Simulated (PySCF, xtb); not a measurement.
C2H5AlO2, SMILES C=[CH][Al]([OH])[OH]. The values are those of a single conformer.

Harmonic wavenumbers (cm⁻¹) from GFN2-xTB (xtb) at its own minimum, in rising order: 96, 108, 186, 223, 235, 315, 355, 409, 423, 446, 558, 807, 917, 954, 979, 1037, 1229, 1401, 1641, 2984, 3029, 3079, 3791, 3799.

Task: What does PySCF 2.14.0 with PBE-D3(BJ)/def2-SVP give at its own minimum? (The exact figures need the calculation; the answer reports its results.)

Result: 74, 107, 223, 229, 249, 310, 332, 464, 493, 567, 588, 819, 898, 959, 966, 1026, 1224, 1373, 1602, 3030, 3059, 3122, 3831, 3837. Paired by order, the mean absolute difference is 30 cm⁻¹ and the zero-point energies are 41.5 and 42.0 kcal/mol.
